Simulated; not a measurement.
The numbers below are computed, except where a source is named.
Cn, configuration [Hg] 5f14 6p5 6d10 7s2 7p1 (a chosen configuration; the ground configuration is not known). Level of theory: non-relativistic Kohn-Sham, TASK exchange with Perdew-Wang LDA correlation, spin-unpolarised, spherical densities, point nucleus; meta-GGA in the generalised Kohn-Sham scheme; relativity is left out, which matters for an element this heavy (a radial shooting solver on a logarithmic mesh with Libxc functionals).

Normalised radial functions P(r) = r R(r), r in bohr:

r,5d,6s,6d
0.000862,0.0000,0.0424,0.0000
0.001404,0.0001,0.0648,0.0000
0.002288,0.0003,0.0950,0.0001
0.003727,0.0013,0.1292,0.0005
0.006071,0.0052,0.1526,0.0019
0.00997,0.0199,0.1301,0.0073
0.01624,0.0681,0.0166,0.0250
0.02646,0.2010,-0.1724,0.0738
0.0431,0.4617,-0.2260,0.1691
0.07021,0.6600,0.1109,0.2395
0.1144,0.1740,0.3101,0.0552
0.1878,-0.8441,-0.3424,-0.3085
0.306,-0.1697,-0.0622,-0.0061
0.4985,1.4598,0.6140,0.4721
0.812,0.9750,-0.7371,-0.2836
1.323,0.1469,-0.9800,-0.9190
2.172,0.0039,-0.2212,-0.5452
3.539,0.0000,-0.0115,-0.1368
5.765,0.0000,-0.0001,-0.0155
9.391,0.0000,0.0000,-0.0003

5d: eigenvalue -293.68 eV, 2 radial nodes at r = 0.124, 0.320 bohr, <r> = 0.598 bohr, 90 % of the charge inside 0.859 bohr. 6s: eigenvalue -88.725 eV, 5 radial nodes at r = 0.0170, 0.0623, 0.150, 0.314, 0.646 bohr, <r> = 1.16 bohr, 90 % of the charge inside 1.64 bohr. 6d: eigenvalue -18.124 eV, 3 radial nodes at r = 0.123, 0.307, 0.713 bohr, <r> = 1.59 bohr, 90 % of the charge inside 2.37 bohr.

Run time: the run behind this took 0.16 s of wall time on one thread (processor not recorded).
